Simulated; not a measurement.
Ideal-gas functions of BF₂H₄NSi, SMILES `FB(F)N[SiH3]` at 800 K and 1 bar, from a frequency run at PBE0-D4/def2-TZVP.

Molar mass 94.93 g/mol, point group Cs (symmetry number 1), electronic degeneracy 1, moments of inertia 56.298, 231.141, 281.566 u Å². Harmonic wavenumbers (cm⁻¹, unscaled): 42, 117, 133, 386, 489, 546, 664, 673, 720, 816, 939, 952, 956, 972, 1210, 1428, 1490, 2239, 2241, 2245, 3638.

Use S(trans) = R[1.5 ln M + 2.5 ln T − 1.1517]; rotational temperatures θ = 24.2544 K / I; S(rot) = R[ln(√π/σ · √(T³/θAθBθC)) + 1.5]; for each mode x = 1.438777 ν̃/T, S = R[x/(eˣ − 1) − ln(1 − e⁻ˣ)] and H = RT x/(eˣ − 1); 1 cm⁻¹ = 0.0119627 kJ/mol; R = 8.31446 J/(mol·K).

By hand: the entropy, in J/(mol·K).

Translation 186.2. Rotation: θ = 0.4308, 0.1049, 0.0861 K, giving 123.7. Vibration, mode by mode: 29.79, 21.29, 20.23, 11.51, 9.65, 8.79, 7.32, 7.22, 6.72, 5.83, 4.88, 4.79, 4.76, 4.65, 3.32, 2.44, 2.23, 0.76, 0.76, 0.75, 0.09, in all 157.8. Electronic 0.0. Sum 467.7 J/(mol·K).

By hand: H − E and G − E in kJ/mol, counted from the electronic energy.

Zero-point energy ½ × 22896 × 0.0119627 = 136.9; thermal vibration 60.1; translation, rotation and pV give 4 RT = 26.6. H − E = 223.6 kJ/mol, and G − E = 223.6 − 800 × 467.7/1000 = -150.6 kJ/mol.

Vibration gives 34 % of the entropy, 71.3 J/(mol·K) of it from the modes under 150 cm⁻¹: soft modes count most, and the harmonic formula is weakest for them. The sum counts one conformer and one mirror image; others add a mixing term.

Wall times of runs on this molecule (9 atoms): PBE0-D4/def2-TZVP relaxation, 33 s; PBE0-D4/def2-TZVP vibrational analysis, 2.1 min. They ran on 2 threads of Arm Neoverse V2. The hosts were shared with other jobs. The program was a development build.
